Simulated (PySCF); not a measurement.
## Spin-orbit coupling and the third ionisation energy along the 6p block

Two-component X2C-1e calculated with PySCF 2.14: MP2 on generalised Hartree-Fock spinors (GMP2), with spin-orbit coupling off and on (screened by Boettger's factors); no Breit or QED terms. Values in eV; the references (NIST) lie between the lowest levels. Elements whose determinants are no pure J levels are left out.

| element | configurations | spin-free | with spin-orbit | shift | reference |
| --- | --- | --- | --- | --- | --- |
| Tl (x2c-TZVPPall-2c, [Kr] 4d10 4f14 frozen) | [Xe] 4f14 5d10 6s1 → [Xe] 4f14 5d10 | 29.808 | 29.836 | 0.028 | 29.852 |
| Pb (x2c-QZVPPall-2c, [Kr] 4d10 4f14 frozen) | [Xe] 4f14 5d10 6s2 → [Xe] 4f14 5d10 6s1 | 32.024 | 32.057 | 0.033 | 31.937 |
| Bi (x2c-TZVPPall-2c, [Kr] 4d10 4f14 frozen) | [Xe] 4f14 5d10 6s2 6p1 → [Xe] 4f14 5d10 6s2 | 23.439 | 25.310 | 1.872 | 25.571 |
| Po (x2c-QZVPPall-2c, [Kr] 4d10 4f14 frozen) | [Xe] 4f14 5d10 6s2 6p2 → [Xe] 4f14 5d10 6s2 6p1 | 26.201 | 27.336 | 1.135 | 27.3 ± 0.7 (s) |
| At (x2c-TZVPall-2c, [Kr] 4d10 4f14 frozen) | [Xe] 4f14 5d10 6s2 6p3 → [Xe] 4f14 5d10 6s2 6p2 | 28.772 | 26.420 | -2.352 | 26.58 ± 0.05 (s) |
| Rn (x2c-TZVPall-2c, [Kr] 4d10 4f14 frozen) | [Xe] 4f14 5d10 6s2 6p4 → [Xe] 4f14 5d10 6s2 6p3 | 28.305 | 28.345 | 0.040 | 29.4 ± 1 (s) |

The largest shift is at At, -2.352 eV, where spin-orbit coupling lowers the species with fewer electrons by more than the one with more (starting occupations 6p1/2^2 6p3/2^1 and 6p1/2^2).

What remains against the references is mostly the basis and correlation beyond MP2. References marked (s) are semi-empirical, (t) theoretical.
